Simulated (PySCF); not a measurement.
The aim was a calculation of trans-dichloroethylene (C$_{2}$H$_{2}$Cl$_{2}$), singlet, geometry from GFN2-xTB with DF-MP2/def2-SVP run with PySCF.

The PySCF input:
```python
from pyscf import gto, scf, mp

mol = gto.M(
    atom='''
Cl    2.10612251    0.34304645    0.03192064
C     0.54917716   -0.36945412   -0.00152813
C    -0.54917716    0.36945412    0.00152813
Cl   -2.10612251   -0.34304645   -0.03192064
H     0.54621071   -1.44774732   -0.02471098
H    -0.54621071    1.44774732    0.02471098
''',
    basis='def2-svp',
    verbose=4,
)

mf = scf.RHF(mol)
mf = mf.density_fit(auxbasis='def2-universal-jkfit')
mf.kernel()

pt = mp.MP2(mf, frozen=12)
pt.kernel()
print('E(MP2) = %.10f' % pt.e_corr)
```

It wrote (shortened):

```
PySCF version 2.14.0

[INPUT] verbose = 4
[INPUT] num. atoms = 6
[INPUT] num. electrons = 48
[INPUT] charge = 0
[INPUT] spin (= nelec alpha-beta = 2S) = 0
[INPUT] symmetry False subgroup None
[INPUT] Mole.unit = angstrom
[INPUT] Symbol           X                Y                Z      unit          X                Y                Z       unit  Magmom
[INPUT]  1 Cl     2.106122510000   0.343046450000   0.031920640000 AA    3.979994728682   0.648263838504   0.060321267321 Bohr   0.0
[INPUT]  2 C      0.549177160000  -0.369454120000  -0.001528130000 AA    1.037794426266  -0.698167102392  -0.002887747183 Bohr   0.0
[INPUT]  3 C     -0.549177160000   0.369454120000   0.001528130000 AA   -1.037794426266   0.698167102392   0.002887747183 Bohr   0.0
[INPUT]  4 Cl    -2.106122510000  -0.343046450000  -0.031920640000 AA   -3.979994728682  -0.648263838504  -0.060321267321 Bohr   0.0
[INPUT]  5 H      0.546210710000  -1.447747320000  -0.024710980000 AA    1.032188648204  -2.735845932373  -0.046696984470 Bohr   0.0
[INPUT]  6 H     -0.546210710000   1.447747320000   0.024710980000 AA   -1.032188648204   2.735845932373   0.046696984470 Bohr   0.0

nuclear repulsion = 176.794489978502
number of shells = 34
number of NR pGTOs = 134
number of NR cGTOs = 74
basis = def2-svp
ecp = {}

******** <class 'pyscf.df.df_jk.DFRHF'> ********
method = DFRHF
initial guess = minao
damping factor = 0
level_shift factor = 0
DIIS = <class 'pyscf.scf.diis.CDIIS'>
diis_start_cycle = 1
diis_space = 8
diis_damp = 0
SCF conv_tol = 1e-09
SCF conv_tol_grad = None
SCF max_cycles = 50
direct_scf = False
Set gradient conv threshold to 3.16228e-05
Initial guess from minao.
******** <class 'pyscf.df.df.DF'> ********
auxbasis = def2-universal-jkfit
init E= -996.165720650484
  HOMO = -0.226945918239843  LUMO = 0.071915373271902  gap/eV = 8.13243
cycle= 1 E= -995.442173716393  delta_E= 0.724  |g|= 0.46  |ddm|= 2.54
  HOMO = -0.40013073735718  LUMO = 0.0539946654584118  gap/eV = 12.35738
cycle= 2 E= -995.494594074218  delta_E= -0.0524  |g|= 0.252  |ddm|= 0.712
  HOMO = -0.36045027580904  LUMO = 0.131694169824724  gap/eV = 13.39193
cycle= 3 E= -995.511827796568  delta_E= -0.0172  |g|= 0.0428  |ddm|= 0.324
  HOMO = -0.362472008961367  LUMO = 0.131801903989284  gap/eV = 13.44988
cycle= 4 E= -995.51279306686  delta_E= -0.000965  |g|= 0.00789  |ddm|= 0.0955
  HOMO = -0.363030855575285  LUMO = 0.131602248305688  gap/eV = 13.45965
cycle= 5 E= -995.512838286798  delta_E= -4.52e-05  |g|= 0.00262  |ddm|= 0.0217
  HOMO = -0.362889738114729  LUMO = 0.13193180100094  gap/eV = 13.46478
cycle= 6 E= -995.512844175424  delta_E= -5.89e-06  |g|= 0.000601  |ddm|= 0.00905
  HOMO = -0.362889019212504  LUMO = 0.132029141641493  gap/eV = 13.46741
cycle= 7 E= -995.512844466874  delta_E= -2.91e-07  |g|= 8.04e-05  |ddm|= 0.00189
  HOMO = -0.362883196222619  LUMO = 0.132036476285838  gap/eV = 13.46745
cycle= 8 E= -995.512844471135  delta_E= -4.26e-09  |g|= 1.69e-05  |ddm|= 0.000203
  HOMO = -0.36288763183566  LUMO = 0.132033836974042  gap/eV = 13.46750
cycle= 9 E= -995.512844471341  delta_E= -2.06e-10  |g|= 5.04e-06  |ddm|= 4.97e-05
  HOMO = -0.362887245085637  LUMO = 0.132034306186737  gap/eV = 13.46750
Extra cycle  E= -995.512844471354  delta_E= -1.32e-11  |g|= 2.2e-06  |ddm|= 1.2e-05
converged SCF energy = -995.512844471354

******** <class 'pyscf.mp.dfmp2.DFRMP2'> ********
nocc = 12, nmo = 62
frozen orbitals 12
E(DFRMP2) = -996.044736928559  E_corr = -0.531892457205595
E(SCS-DFRMP2) = -996.031772158254  E_corr = -0.518927686900213
E_corr(same-spin) = -0.137703763553655
E_corr(oppo-spin) = -0.39418869365194
E(MP2) = -0.5318924572
```

### Question
Why isn't this the intended calculation, and what should change?

### Answer
pt.e_corr was printed as the total energy. The run ends without an error and prints the correlation energy, -0.53189 Eh, under the name of the total, which is -996.04474 Eh. Mend: pt.e_tot.
```diff
 pt.kernel()
-print('E(MP2) = %.10f' % pt.e_corr)
+print('E(MP2) = %.10f' % pt.e_tot)
```
